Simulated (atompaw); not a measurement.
# Building the PAW (atompaw) potential for O (LDA (PW92), non-relativistic).

* Element: O (Z = 8)
* Generator: atompaw 4.2.0.5
* Type: PAW
* Functional: LDA (PW92)
* Relativity: non-relativistic
* Frozen core: [He]
* Valence charge: 6
* Reference configuration: 2s1 2p5
* Partial waves: 2s (bound): rc 0.80 bohr; 2s channel at -0.4 Ry: rc 2.15 bohr; 2p (bound): rc 2.15 bohr; 2p channel at 0.75 Ry: rc 2.15 bohr; 3d channel at -0.05 Ry: rc 1.75 bohr; 3d channel at 1.5 Ry: rc 2.15 bohr
* Local potential: bessel scheme, radius 1.45 bohr
* Core correction: smooth core density matched at 1.10 bohr
* Augmentation charge: besselshape compensation charge, radius 1.95 bohr; PAW radius 2.15 bohr; waves and projectors: custom polynom2 7 10 vanderbiltortho

All-electron outer shells of the reference configuration (LDA (PW92), non-relativistic, ld1.x):

```json
{"shell": "2s", "level (eV)": "-24.16", "outermost node (bohr)": "0.28", "outermost maximum (bohr)": "0.88"}
{"shell": "2p", "level (eV)": "-9.60", "outermost node (bohr)": "–", "outermost maximum (bohr)": "0.82"}
```

**Question.** Does the generator finish with these settings?

**Answer.** Yes, a potential is produced.

**Question.** What does a ghost test show?

**Answer.** No extra level below or beside the all-electron valence levels (s, p, d, f tested).

**Question.** Is the overlap operator S = 1 + Σ q|β⟩⟨β| positive definite (Bessel basis up to 400 Ry)?

**Answer.** Yes: its lowest eigenvalue is 0.50 (s channel).

The atompaw run behind this took 0.35 s of wall time on one thread (processor not recorded).
